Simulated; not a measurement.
Removal energies from the astatine ion At6+, [Xe] 4f14 5d10 6s1, by Delta-SCF beside the eigenvalue of the level emptied. Method: scalar-relativistic Kohn-Sham, r2SCAN, spin-polarised, spherical densities, finite nucleus; meta-GGA in the generalised Kohn-Sham scheme; Fermi nuclear charge, rms radius of each element as measured or else 0.836 A^(1/3) + 0.57 fm; computed with a radial shooting solver on a logarithmic mesh with Libxc functionals. Open shells are filled with parallel spins first.

| removed from | final configuration | Delta-SCF (eV) | -eigenvalue (eV) |
|---|---|---|---|
| 6s | [Xe] 4f14 5d10 | 87.523 | 82.063 |
| 5d | [Xe] 4f14 5d9 6s1 | 117.94 | 108.80 |
| 5p | [Kr] 4d10 4f14 5s2 5p5 5d10 6s1 | 199.30 | 188.95 |
| 5s | [Kr] 4d10 4f14 5s1 5p6 5d10 6s1 | 270.42 | 259.39 |

Cost: 5 timed runs behind this took 0.22 to 0.24 s of wall time each (median 0.24 s), on one thread (processor not recorded).
